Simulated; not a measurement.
Cd XLI, 8 electrons, occupied as [He] 2s2 2p4. All-electron calculation, scalar-relativistic Kohn-Sham, XLYP, spin-polarised, spherical densities, finite nucleus; open shells are filled with parallel spins first (spin-orbit coupling, left out, can overturn this in heavy ions); Fermi nuclear charge, rms radius 4.6087 fm. Program: a radial shooting solver on a logarithmic mesh with Libxc functionals.

Normalised radial functions P(r) = r R(r), r in bohr:

```
   r/bohr * 1s up, o 1s down (the largest magnitude, 5.11, reaches the edge; | marks zero, & curves that meet)
 0.002501 |                 &
 0.003104 |                     &
 0.003852 |                         &
 0.004781 |                             &
 0.005934 |                                  &
 0.007364 |                                       &
  0.00914 |                                            &
  0.01143 |                                                &
  0.01419 |                                                    &
  0.01761 |                                                      &
  0.02186 |                                                      &
  0.02713 |                                                   &
  0.03367 |                                              &
  0.04179 |                                      &
  0.05228 |                            &
  0.06489 |                   &
  0.08053 |           &
  0.09995 |     &
    0.124 | &
    0.154 |&
   0.1911 &
    0.239 &
   0.2967 &
   0.3682 &
    0.457 &
   0.5672 &
   0.7039 &
   0.8736 &
```

1s up: eigenvalue -29497 eV, 0 radial nodes, <r> = 0.0303 bohr, 90 % of the charge inside 0.0544 bohr. 1s down: eigenvalue -29478 eV, 0 radial nodes, <r> = 0.0303 bohr, 90 % of the charge inside 0.0544 bohr.

Cost: the run behind this needed 0.1 s of wall time on one thread (processor not recorded).
